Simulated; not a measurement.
Neutral hassium inside a hard spherical wall (all orbitals vanish at R), configuration held at [Rn] 5f14 6d6 7s2 and not refilled when levels cross. Calculated with a radial shooting solver on a logarithmic mesh with Libxc functionals: scalar-relativistic Kohn-Sham, PBE, spin-polarised, spherical densities, finite nucleus; open shells are filled with parallel spins first (spin-orbit coupling, left out, can overturn this in heavy ions); Fermi nuclear charge, rms radius 5.97 fm (estimated from 0.836 A^(1/3) + 0.57 fm). Eigenvalues in eV for spin up, with the zero of energy where the potential of the charges vanishes at infinity; a dash marks a level that is unbound or too diffuse for the functional's potential to be trusted. A positive occupied level is held by the wall or, in an anion where self-interaction has pushed it up, behind a barrier. The pressure on the wall is -dE/dV.

R (bohr) = free: E (hartree) -42525.2239; kinetic (hartree) 54615.186; e(6p) -47.747; e(5f) -42.948; e(7s) -8.342; e(6d) -5.985; e(7p, empty) -1.311; e(7d, empty) -; pressure (GPa) 0
R (bohr) = 12: E (hartree) -42525.2239; kinetic (hartree) 54615.186; e(6p) -47.745; e(5f) -42.947; e(7s) -8.341; e(6d) -5.984; e(7p, empty) -1.282; e(7d, empty) 1.999; pressure (GPa) 0.000221
R (bohr) = 8: E (hartree) -42525.2218; kinetic (hartree) 54615.209; e(6p) -47.623; e(5f) -42.822; e(7s) -8.247; e(6d) -5.876; e(7p, empty) -0.823; e(7d, empty) 4.816; pressure (GPa) 0.105
R (bohr) = 7: E (hartree) -42525.2157; kinetic (hartree) 54615.263; e(6p) -47.392; e(5f) -42.585; e(7s) -8.062; e(6d) -5.672; e(7p, empty) -0.273; e(7d, empty) 6.816; pressure (GPa) 0.534
R (bohr) = 5: E (hartree) -42525.0931; kinetic (hartree) 54616.056; e(6p) -45.091; e(5f) -40.148; e(7s) -5.938; e(6d) -3.616; e(7p, empty) 4.166; e(7d, empty) 17.686; pressure (GPa) 17.4
R (bohr) = 4: E (hartree) -42524.6585; kinetic (hartree) 54618.285; e(6p) -40.816; e(5f) -35.416; e(7s) -0.826; e(6d) 0.549; e(7p, empty) 13.240; e(7d, empty) 34.555; pressure (GPa) 125
R (bohr) = 3.5: E (hartree) -42523.9897; kinetic (hartree) 54621.360; e(6p) -36.638; e(5f) -30.620; e(7s) 5.583; e(6d) 5.125; e(7p, empty) 23.893; e(7d, empty) 51.752; pressure (GPa) 380
R (bohr) = 3: E (hartree) -42522.3554; kinetic (hartree) 54628.520; e(6p) -29.625; e(5f) -22.420; e(7s) 18.995; e(6d) 13.733; e(7p, empty) 44.917; e(7d, empty) 82.369; pressure (GPa) 1320
R (bohr) = 2.5: E (hartree) -42517.8101; kinetic (hartree) 54647.780; e(6p) -16.025; e(5f) -7.016; e(7s) 50.429; e(6d) 32.008; e(7p, empty) 90.297; e(7d, empty) 142.38; pressure (GPa) 5660
R (bohr) = 1.5: E (hartree) -42436.5178; kinetic (hartree) 54950.868; e(6p) 133.51; e(5f) 113.55; e(7s) 409.38; e(6d) 231.83; e(7p, empty) 529.71; e(7d, empty) 647.70; pressure (GPa) 282000

Run times: 10 timed runs behind this needed 0.31 to 0.39 s of wall time each (median 0.33 s), on one thread (processor not recorded).
